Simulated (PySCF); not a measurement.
C$_{4}$H$_{4}$S, triplet, at a GFN2-xTB geometry (a higher spin typed on purpose: for a closed-shell molecule this is an excited state); MP2/STO-3G (PySCF).

Starting point, a job that works:

The PySCF input:
```python
from pyscf import gto, scf, mp

mol = gto.M(
    atom='''
C 
C  1 1.345522
C  2 1.448727 1 112.734352
S  3 1.757575 2 112.732081 1 0.000000
C  1 1.448727 2 112.734352 3 -0.000000
H  1 1.074164 2 126.388899 3 180.000000
H  2 1.074164 1 126.388899 6 -0.000001
H  3 1.069596 2 127.203630 7 -0.000000
H  5 1.069596 1 127.203630 6 -0.000000
''',
    basis='sto-3g',
    spin=2,
    verbose=4,
)

mf = scf.UHF(mol)
mf.kernel()

pt = mp.MP2(mf)
pt.kernel()
print('E(MP2) = %.10f' % pt.e_tot)
mf.analyze()
```

It converges to -545.22456 Eh.

Edit:
```diff
 mf = scf.UHF(mol)
-mf.kernel()
```

Question: What does the program do after this edit?

Answer: The SCF wasn't run ahead of the correlated step. The program accepts it and gives the same energy as the correct input, -545.22456 Eh, so here the slip does no harm.

Edit:
```diff
 H  1 1.074164 2 126.388899 3 180.000000
-H  2 1.074164 1 126.388899 6 -0.000001
+H  2 1.074164 2 126.388899 6 -0.000001
 H  3 1.069596 2 127.203630 7 -0.000000
```

Question: Predict the outcome of the edited job.

Answer: Row 7 names one atom for both the bond and the angle. The program stops before any SCF cycle: `numpy.linalg.LinAlgError: A singular matrix detected: slice(s) [0] are singular.`.

Edit:
```diff
     basis='sto-3g',
-    spin=2,
 )
```

Question: What happens when this is run?

Answer: spin was left out for an open shell. The run ends without an error, but with the wrong result: -545.34701 Eh against -545.22456 Eh for the correct input (-76.8 kcal/mol). Signs: electrons (alpha, beta) 22, 22 in place of 23, 21; <S^2> 0.00 in place of 2.03; MP2 correlation energy -0.2910 Eh in place of -0.2158 Eh.

Edit:
```diff
 H  1 1.074164 2 126.388899 3 180.000000
-H  2 1.074164 1 126.388899 6 -0.000001
+H  9 1.074164 1 126.388899 6 -0.000001
 H  3 1.069596 2 127.203630 7 -0.000000
```

Question: What happens when this is run?

Answer: Row 7 of the Z-matrix refers to an atom that comes later. The program stops before any SCF cycle: `IndexError: list index out of range`.
